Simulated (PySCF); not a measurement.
## At⁷⁵⁺ (astatine, charge +75): Hartree-Fock from Schrödinger to Dirac-Coulomb-Breit

Occupied: 1s1/2, 2s1/2, 2p1/2, 2p3/2. Hartree-Fock calculated with PySCF 2.14 in an even-tempered Gaussian basis (18 s from 21 bohr⁻², ratio 2.3; 16 p from 25 bohr⁻², ratio 2.3), Gaussian nucleus throughout. NR is non-relativistic, sf-X2C the spin-free one-electron X2C Hamiltonian, X2C adds the bare one-electron spin-orbit term, X2C-SNSO screens it by Boettger's factors, DC is four-component Dirac-Coulomb, and the Gaunt and Breit terms are added at first order (total energies over the DC spinors, levels after relaxing the spinors in that mean field). QED terms are absent. Levels marked empty are virtual spinors of this ion.

| level (eV) | NR | sf-X2C | X2C | X2C-SNSO |
| --- | --- | --- | --- | --- |
| 1s1/2 | -92850.5 | -103683.2 | -103645.6 | -103647.6 |
| 2s1/2 | -21355.0 | -24537.6 | -24528.2 | -24528.7 |
| 2p1/2 | -20911.5 | -21973.5 | -23992.0 | -23932.2 |
| 2p3/2 | -20911.5 | -21973.5 | -21227.0 | -21243.4 |
| 3s1/2 (empty) | -8993.1 | -10008.8 | -10007.1 | -10007.2 |
| 3p1/2 (empty) | -8840.5 | -9275.5 | -9822.2 | -9806.2 |
| 3p3/2 (empty) | -8840.5 | -9275.5 | -9068.8 | -9073.3 |

Where do the four-component calculations put these levels?

1s1/2: DC -103789.6, DC+Gaunt -103414.8, DC+Breit -103439.1; 2s1/2: DC -24551.0, DC+Gaunt -24508.0, DC+Breit -24511.2; 2p1/2: DC -23951.7, DC+Gaunt -23876.5, DC+Breit -23883.4; 2p3/2: DC -21257.6, DC+Gaunt -21210.5, DC+Breit -21217.5; 3s1/2 (empty): DC -10012.6, DC+Gaunt -10001.0, DC+Breit -10002.5; 3p1/2 (empty): DC -9811.4, DC+Gaunt -9791.8, DC+Breit -9794.3; 3p3/2 (empty): DC -9076.4, DC+Gaunt -9064.0, DC+Breit -9066.6 (eV).

```csv
Hamiltonian,E (hartree),E − E(DC) (hartree),CPU seconds
NR,-13719.1679,1408.5757,0.64
sf-X2C,-15080.4962,47.2474,0.51
X2C,-15120.6137,7.1299,0.52
X2C-SNSO,-15118.5399,9.2037,0.52
DC,-15127.7436,0.0000,28
DC+Gaunt,-15105.1445,22.5991,47
DC+Breit,-15107.0595,20.6841,130
```

Weight of the small component: 1s1/2 0.106, 2s1/2 0.0253, 2p1/2 0.0253, 2p3/2 0.0222, 3s1/2 0.0101, 3p1/2 0.00999, 3p3/2 0.00918.

Koopmans' value for the highest occupied level at DC+Breit: 21217.5 eV, against an ionisation energy of 21210 ± 100 eV (theoretical estimate listed by NIST; NIST Atomic Spectra Database, ionization energies); the former lacks relaxation, correlation, QED and recoil.

The whole ladder took 210 s of wall time on 1 thread of Neoverse-N1 (shared host), launched as `OMP_NUM_THREADS=1 python relrun2.py TASK.json OUT` (a driver that calls PySCF for each Hamiltonian).

Dirac-Coulomb iterations, started from the X2C spinors:

```
with_ssss True, with_gaunt False, with_breit False
light speed = 137.03599967994
init E= -14975.2021145976
cycle= 1 E= -15127.7394018184  delta_E= -153  |g|= 5.08  |ddm|= 0.147
cycle= 2 E= -15127.7436000446  delta_E= -0.0042  |g|= 0.0584  |ddm|= 0.0044
cycle= 3 E= -15127.7436025897  delta_E= -2.55e-06  |g|= 0.00133  |ddm|= 0.00015
cycle= 4 E= -15127.7436025911  delta_E= -1.44e-09  |g|= 7.78e-06  |ddm|= 2.98e-06
```
